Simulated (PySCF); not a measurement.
[Ta(H2CO)4]3+: from a saddle point downhill

PySCF 2.14.0, RKS B3LYP, Ta def2-SVP with ECP60, O def2-SVP, C def2-SVP, H def2-SVP; non-relativistic Hamiltonian with scalar-relativistic core potentials where named; density fitting; no spin-orbit coupling. Relaxed within the symmetry of its start, the geometry (D2d) is

```xyz
17

Ta    0.0000    0.0000    0.0000
O     1.2150    1.0897    1.0897
C     1.9779    1.7996    1.7996
H     2.3070    1.4201    2.7838
H     2.3070    2.7838    1.4201
O    -1.2150   -1.0897    1.0897
C    -1.9779   -1.7996    1.7996
H    -2.3070   -1.4201    2.7838
H    -2.3070   -2.7838    1.4201
O     1.2150   -1.0897   -1.0897
C     1.9779   -1.7996   -1.7996
H     2.3070   -2.7838   -1.4201
H     2.3070   -1.4201   -2.7838
O    -1.2150    1.0897   -1.0897
C    -1.9779    1.7996   -1.7996
H    -2.3070    2.7838   -1.4201
H    -2.3070    1.4201   -2.7838
```

and its lowest harmonic modes are -58, 53, 58, 64, 75, 75 cm⁻¹ (negative: unstable). It was moved along the lowest mode and relaxed again, within the group D2 that the move left.

(1) Where does it end, and how much lower?

(2) How do the contacts change?

(3) Is the end a minimum?

State: singlet.

## Answers

(1) In D2, 0.003 eV lower, after 9 steps:
```xyz
17

Ta    0.0000    0.0000    0.0000
O     1.1954    1.0964    1.1034
C     1.9333    1.7699    1.8729
H     1.9992    1.4969    2.9415
H     2.5031    2.6206    1.4570
O    -1.1954   -1.0964    1.1034
C    -1.9333   -1.7699    1.8729
H    -1.9992   -1.4969    2.9415
H    -2.5031   -2.6206    1.4570
O     1.1954   -1.0964   -1.1034
C     1.9333   -1.7699   -1.8729
H     2.5031   -2.6206   -1.4570
H     1.9992   -1.4969   -2.9415
O    -1.1954    1.0964   -1.1034
C    -1.9333    1.7699   -1.8729
H    -2.5031    2.6206   -1.4570
H    -1.9992    1.4969   -2.9415
```

(2) 
```csv
contact,saddle (Å),end (Å)
Ta1–O2 (H2CO),1.962,1.962
Ta1–O6 (H2CO),1.962,1.962
Ta1–O10 (H2CO),1.962,1.962
Ta1–O14 (H2CO),1.962,1.962
```


(3) Yes, as far as the noise of the softest modes lets one tell (those above −25 cm⁻¹ count as noise); lowest modes 25, 63, 67, 71, 78, 94 cm⁻¹.

Run times: 4 timed runs behind this (inputs of 17 atoms) took 75 s to 3.2 min of wall time each, on 4 threads of Intel Xeon 6975P-C (Granite Rapids). The hosts were shared, so the times are rough.
